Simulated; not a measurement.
Correlation energies of CH₃F₃NNb (`C[N]=[Nb]([F])([F])[F]`) by basis set

```xyz
9

C    -0.762    1.160   -0.818
N    -0.090    0.138   -0.097
Nb    0.729   -1.108    0.781
F    -0.536   -1.894    1.916
F     2.109   -0.283    1.738
F     1.384   -2.323   -0.483
H    -0.301    2.134   -0.625
H    -1.814    1.212   -0.520
H    -0.718    0.964   -1.893
```

Total charge 0; spin multiplicity 1. Correlated methods include outer-core shells of Nb, which these sets cover unevenly. Nb takes the def2 core potential. The geometry is a stationary point of PBE0-D4/def2-TZVP. Frozen core, restricted reference.

```csv
basis,HF (Eh),MP2 corr.,CCSD corr.,(T),CCSD(T) total
def2-SVP,-448.63179,-1.21185,-1.19824,-0.04310,-449.87313
def2-TZVPP,-449.14153,-1.60814,-1.58021,-0.07140,-450.79314
def2-QZVPP,-449.16397,-1.75284,–,–,–
```

Wall-clock times of runs on this molecule (9 atoms): PBE0-D4/def2-SVP single point, 2.7 s; CCSD(T)/def2-TZVPP single point, 10 min. They ran on 4 threads of Intel Xeon at 2.5 GHz. The hosts were shared with other jobs. The program was a development build.
